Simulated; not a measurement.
The numbers below are computed, except where a source is named.
The rutherfordium ion Rf4+, 100 electrons, occupied as [Rn] 5f13 6f1 (not the ground configuration). Level of theory: scalar-relativistic Kohn-Sham, AM05, spin-polarised, spherical densities, point nucleus; open shells are filled with parallel spins first (spin-orbit coupling, left out, can overturn this in heavy ions) (a radial shooting solver on a logarithmic mesh with Libxc functionals).

Normalised radial functions P(r) = r R(r), r in bohr:

```
   r/bohr * 6s down (the largest magnitude, 1.16, reaches the edge; | marks zero)
  0.00126                             |  *
 0.001735                             |  *
  0.00239                             |   *
 0.003265                             |   *
 0.004496                             |   *
 0.006191                             |  *
 0.008526                             | *
  0.01174                             *
  0.01617                           * |
  0.02227                        *    |
  0.03067                       *     |
  0.04223                          *  |
  0.05816                             | *
  0.07945                             |      *
   0.1094                             |     *
   0.1507                         *   |
   0.2075                  *          |
   0.2858                            *|
   0.3935                             |             *
   0.5419                             |       *
   0.7463              *              |
    1.028  *                          |
    1.415          *                  |
    1.949                      *      |
    2.663                            *|
    3.667                             *
     5.05                             *
    6.954                             *
    9.577                             *
```

6s down: eigenvalue -125.98 eV, 5 radial nodes at r = 0.0120, 0.0513, 0.133, 0.289, 0.611 bohr, <r> = 1.12 bohr, 90 % of the charge inside 1.58 bohr.

Run time: the calculation behind this needed 0.41 s of wall time on one thread of Intel Xeon Platinum 8375C. The host was shared, so the time is rough.
